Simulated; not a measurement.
Md IV, configuration [Rn] 5f12. All-electron calculation, Dirac Kohn-Sham, Slater X-alpha with alpha = 0.709, spin-unpolarised, spherical densities, finite nucleus; open shells fill j = l - 1/2 first; Fermi nuclear charge, rms radius 5.89 fm (estimated from 0.836 A^(1/3) + 0.57 fm). Program: a radial shooting solver on a logarithmic mesh with Libxc functionals.

Radial electron density D(r) = 4 pi r^2 rho(r):

r (bohr),D(r) (e/bohr)
0.0005736,19.51
0.0006678,23.67
0.0007712,28.32
0.0008907,33.73
0.001037,40.38
0.001198,47.64
0.001383,55.89
0.00161,65.70
0.001859,76.02
0.002147,87.25
0.00248,99.22
0.002887,112.3
0.003334,124.8
0.003851,136.8
0.004483,148.2
0.005177,157.0
0.005979,163.2
0.00696,166.4
0.008039,165.8
0.009284,162.1
0.01081,155.8
0.01248,149.3
0.01441,144.7
0.01678,144.2
0.01938,149.7
0.02238,161.1
0.02606,177.0
0.03009,191.2
0.03475,199.4
0.04046,197.5
0.04672,186.4
0.05396,172.2
0.06232,163.7
0.07255,168.1
0.08378,183.0
0.09676,196.7
0.1126,195.2
0.1301,174.5
0.1502,146.9
0.1749,130.5
0.202,135.1
0.2333,147.2
0.2716,145.7
0.3136,122.2
0.3622,89.12
0.4217,63.38
0.487,54.51
0.5624,53.55
0.6547,50.59
0.7562,43.07
0.8733,33.87
1.017,25.52
1.174,19.39
1.356,14.27
1.566,9.723
1.823,5.741
2.105,3.023
2.431,1.356
2.831,0.4771
3.269,0.1432
3.775,0.03400
4.395,0.005604
5.076,0.0007534

D(r) has 4 maxima, at r = 0.00730, 0.0365, 0.103, 0.251 bohr, and minima at 0.0157, 0.0643, 0.181 bohr, inside which lie 2.13, 10.77, 30.29 electrons.

Run time: the calculation behind this took 0.2 s of wall time on one thread (processor not recorded).
